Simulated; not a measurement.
Reactions of C3H5BrO (`C=C(Br)CO`).

Isolated molecules relaxed with PBE0-D4/def2-TZVP; ΔE leaves out vibrations. CBS: MP2 limit from def2 TZ/QZ plus the TZ coupled-cluster correction, frozen cores. This one scheme is used for every species, atoms too. For atomizations the MP2-based limit and the directly extrapolated one differ by several kJ/mol either way, and by 10 to 25 for some Ge, Se and Sn compounds, so smaller differences from it don't rank the levels. Double bonds are as drawn, so ΔE can hold a change between cis and trans. Functionals use def2-TZVPP. B3LYP here is the variant with VWN-RPA as its local correlation; programs differ in this. Open shells (•) are unrestricted, without spin–orbit coupling. Spin–orbit coupling would lower the free atoms: a little for C, O; clearly for Br. Bonds to Br are less sure, by a few kJ/mol each and by 10 to 20 or more in all where they break to atoms, as the def2 sets lack core-valence functions. Scalar relativity is left out up to krypton. Each species was taken in one conformer, which may not be the lowest.

```tsv
reaction	CCSD(T)/CBS(def2) (eV)
`C=C(Br)CO` + H₂ → `C=CBr` + CH₃OH	-0.33
`C=C(Br)CO` + H₂O → `C=C(O)CO` + HBr	?
`C=C(Br)CO` + H–F → `C=C(F)Br` + CH₃OH	?
`C=C(Br)CO` + CH₄ → `C=C(Br)CC` + H₂O	-0.48
`C=C(Br)CO` → `C[C@H]1O[C@@H]1Br`	0.37
`C=C(Br)CO` → `C/C(O)=C/Br`	?
`C=C(Br)CO` → Br• + 3 C• + 5 H• + O•	40.24
`C=C(Br)CO` → `OC/C=C/Br`	0.09
`C=C(Br)CO` → `[CH2]` (triplet) + `C=C(O)Br`	4.49
`C=C(Br)CO` + H–F → `C=C(Br)CF` + H₂O	0.02
```

(1) Fill in the missing values. (Estimate.)

Largest T1 diagnostic: 0.012, for `C=C(O)CO`.

## Answers

(1) The calculation gave: `C=C(Br)CO` + H₂O → `C=C(O)CO` + HBr: +0.08 eV; `C=C(Br)CO` + H–F → `C=C(F)Br` + CH₃OH: +0.78 eV; `C=C(Br)CO` → `C/C(O)=C/Br`: -0.43 eV.

Wall times of runs on species here (2 to 12 atoms): PBE0-D4/def2-TZVPP single point (17 runs), 0.05 to 5.5 s each; PBE0-D4/def2-TZVP vibrational analysis (15 runs), 0.15 s to 3.9 min each. They ran on 2 to 4 threads of various AMD EPYC, Arm Neoverse and Intel Xeon processors (where recorded). Some hosts were shared with other jobs. The program was a development build.
